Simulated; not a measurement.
Born–Oppenheimer molecular dynamics of FGe$_{2}$H$_{5}$ (8 atoms, charge 0, multiplicity 1). It goes on from the last frame of an earlier run, with new velocities.

All numbers below come from RKS BLYP-D4/def2-SVP.

* ensemble: NVT, Langevin thermostat
* time step: 1 fs
* steps asked: 166
* set temperature: 300 K
* friction: 0.02 /fs
* temperature schedule: 41 steps to 300 K, then 125 steps to 600 K
* seed: 780574

First frame:

```xyz
8
Properties=species:S:1:pos:R:3
Ge 0.076 0.035 0.065
H -0.893 -0.125 1.382
H 1.473 -0.500 0.719
Ge -1.163 1.997 -0.821
H -2.465 1.227 -0.504
H -0.830 3.130 0.172
H -1.097 2.269 -2.202
F -0.554 -1.316 -0.977
```

Q: What does the run give?

A: All steps were run.

```yaml
steps_done: 166
time_covered: 166 fs
mean_temperature_over_the_second_half: 442 K
spread_of_the_potential_energy_over_the_second_half: 6.8 meV per atom
mean_potential_energy_of_the_second_half_above_the_start: -65.6 meV per atom
```

The schedule's set-point averaged 500 K over the second half and the system 442 K. A run of 0.17 ps of so small a system gives no equilibrium averages.

Q: What happens to the structure?

A: The same pairs are bonded in the first frame and the last. Pairs count as bonded within 1.25 times the sum of covalent radii (0.12 Å more for H–H). Another seed would give other details.

Q: How do temperature and energy run in time?

A: 
```csv
time (fs),T (K),potential energy less start (eV)
0,262,0.000
13,305,-0.267
26,593,-0.596
39,317,-0.388
52,368,-0.571
65,420,-0.586
78,390,-0.640
91,479,-0.525
104,301,-0.543
117,449,-0.519
130,372,-0.451
143,481,-0.566
156,615,-0.594
```

The run took 2 min on 4 threads of Arm Neoverse V2, on a shared host, peak memory 0.16 GiB.
